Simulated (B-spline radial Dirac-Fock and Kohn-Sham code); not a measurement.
Z = 108 (hassium), transition energy 52.3 keV. The computed values come from a radial atomic solver: a Dirac-Hartree-Slater potential of the neutral atom with a Latter tail (no hole, which puts coefficients of high multipoles low close above an edge), finite nucleus with surface currents. The K shell is not open to conversion at this energy. Subshells that would emit electrons below 1 keV are left out.

Question: A pure transition shows α(L) = 0.717, L1/L2 = 0.535 and L1/L3 = 0.563. What is its multipolarity?
A. E2
B. M1
C. M4
D. E3
E. E4
F. E1
G. M3
H. M2

Answer: F. For comparison, α(L), L1/L2, L1/L3 are E2 825, 0.0460, 0.0708; E3 26400, 0.0200, 0.0335; E4 333000, 0.0122, 0.0164; M1 127, 6.08, 380; M2 4320, 16.0, 2.33; M3 199000, 21.5, 0.171; M4 5.30e+06, 22.1, 0.0347.

Run: 0.42 s of CPU time on 1 thread of AMD EPYC 9R45 (shared host), peak memory 0.35 GiB.
